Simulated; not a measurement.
Input (BHLYP/def2-TZVPD):

Input:
```yaml
crystal:
  periodic: [false, false, false]
  atoms:
    - {symbol: C, position_ang: [2.49895923, -0.48462890, 0.23797788]}
    - {symbol: C, position_ang: [1.21162017, -0.06056542, -0.01791662]}
    - {symbol: C, position_ang: [0.73051464, 1.01076584, -0.81124619]}
    - {symbol: C, position_ang: [-0.66882476, 1.01475889, -0.74014322]}
    - {symbol: C, position_ang: [-1.06650080, -0.03104651, 0.08024587]}
    - {symbol: N, position_ang: [0.07115752, -0.66682475, 0.50588719]}
    - {symbol: C, position_ang: [-2.42126403, -0.47841628, 0.49396585]}
    - {symbol: H, position_ang: [2.70168878, -1.33313259, 0.87575097]}
    - {symbol: H, position_ang: [3.33636485, 0.03338665, -0.20232086]}
    - {symbol: H, position_ang: [1.35829715, 1.68983477, -1.36353046]}
    - {symbol: H, position_ang: [-1.34068721, 1.70123152, -1.22921437]}
    - {symbol: H, position_ang: [0.08904967, -1.46513793, 1.11509443]}
    - {symbol: H, position_ang: [-2.62241826, -1.50770960, 0.18015537]}
    - {symbol: H, position_ang: [-3.17921488, 0.16150167, 0.04503878]}
    - {symbol: H, position_ang: [-2.54820934, -0.43740702, 1.58051447]}
basis:
  gaussian:
    orbitals: def2-TZVPD
hamiltonian:
  xc: {name: BHLYP}
magnetization: {spin_polarized: true, initial_magnetization: 1}
output: {forces: true}
```

End of the output:

```
integrals: 0.34 GiB planned
1975 factors; their error is unknown
0.51 GiB of the device are held for the grids
2.37 GiB of device memory are held for the factors and their scratch space
mean field: 3.40 GiB planned
mean field evaluation 1: about -7830.8502 eV, gradient 4.2e1 eV
mean field evaluation 2: about -7833.8316 eV, gradient 3.4e1 eV
mean field evaluation 4: about -7839.2450 eV, gradient 2.4e0 eV
mean field evaluation 8: about -7839.2977 eV, gradient 2.3e-1 eV
mean field evaluation 16: about -7839.3366 eV, gradient 2.1e-3 eV
mean field -7839.33664194 eV, -288.0903078980 hartree, gradient 5.3e-5 eV, S^2 0.809381; 0 other end points of the search recorded, 0 dependent functions left out
the calculation of the forces begins
reference -7839.33685935 eV, -288.0903158877 hartree; 26, 25 occupied and 305, 306 virtual orbitals, 1975 factors
Total energy: -7839.33685935 eV, -288.0903158877 hartree
Atom 0 at     2.498959    -0.484629     0.237978 Å, force    -0.069004     0.054751    -0.038190 eV/Å
Atom 1 at     1.211620    -0.060565    -0.017917 Å, force    -0.282599     0.007493     0.009249 eV/Å
Atom 2 at     0.730515     1.010766    -0.811246 Å, force     0.011298    -0.208181     0.158515 eV/Å
Atom 3 at    -0.668825     1.014759    -0.740143 Å, force    -0.048864    -0.305432     0.236033 eV/Å
Atom 4 at    -1.066501    -0.031047     0.080246 Å, force     0.442355     0.210384    -0.184239 eV/Å
Atom 5 at     0.071158    -0.666825     0.505887 Å, force     0.023999     0.078736    -0.061450 eV/Å
Atom 6 at    -2.421264    -0.478416     0.493966 Å, force    -0.099044    -0.034594     0.031689 eV/Å
Atom 7 at     2.701689    -1.333133     0.875751 Å, force    -0.062023     0.207949    -0.155650 eV/Å
Atom 8 at     3.336365     0.033387    -0.202321 Å, force    -0.208253    -0.121210     0.103677 eV/Å
Atom 9 at     1.358297     1.689835    -1.363530 Å, force    -0.157577    -0.163199     0.133084 eV/Å
Atom 10 at    -1.340687     1.701232    -1.229214 Å, force     0.170549    -0.167136     0.118705 eV/Å
Atom 11 at     0.089050    -1.465138     1.115094 Å, force    -0.011313     0.335545    -0.255859 eV/Å
Atom 12 at    -2.622418    -1.507710     0.180155 Å, force     0.063859     0.251835     0.066805 eV/Å
Atom 13 at    -3.179215     0.161502     0.045039 Å, force     0.180301    -0.145769     0.101857 eV/Å
Atom 14 at    -2.548209    -0.437407     1.580514 Å, force     0.046316    -0.001173    -0.264226 eV/Å
Dipole moment:    -0.275667    -0.219007     0.181997 e Å
```

It need not be the lowest isomer of its formula.
